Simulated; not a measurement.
Computed with an electronic-structure code on PBE0-D4/def2-TZVP structures; ΔE is electronic, products minus reactants. CBS: MP2 limit from def2 TZ/QZ plus the TZ coupled-cluster correction, frozen cores. One conformer a species, not always the lowest.

Reaction (redistribution): `CB(S)CF` + `[SiH3][SiH2]Cl` → `CB(Cl)CF` + `[SiH3][SiH2]S`

| level | ΔE (kJ/mol) |
| --- | --- |
| MP2/def2-TZVPP | 25.1 |
| HF/CBS(def2) | 25.4 |

Q: What does CCSD(T)/CBS give? (An estimate is asked.)

A: The calculation gave: +25.7 kJ/mol. The listed levels differ from it by -0.6, -0.3 kJ/mol.

Largest T1 diagnostic among the species: 0.012.

CCSD(T)/CBS has its own doubt, a few kJ/mol and more with outer-core shells, so smaller differences from it don't rank the levels.

Wall times of runs on species here: PBE0-D4/def2-TZVP vibrational analysis (3 runs), 69 s to 1.8 min each. They ran on 2 to 4 threads of Arm Neoverse V1 or Intel Xeon Platinum 8488C (where recorded). Some shared hosts; development build.
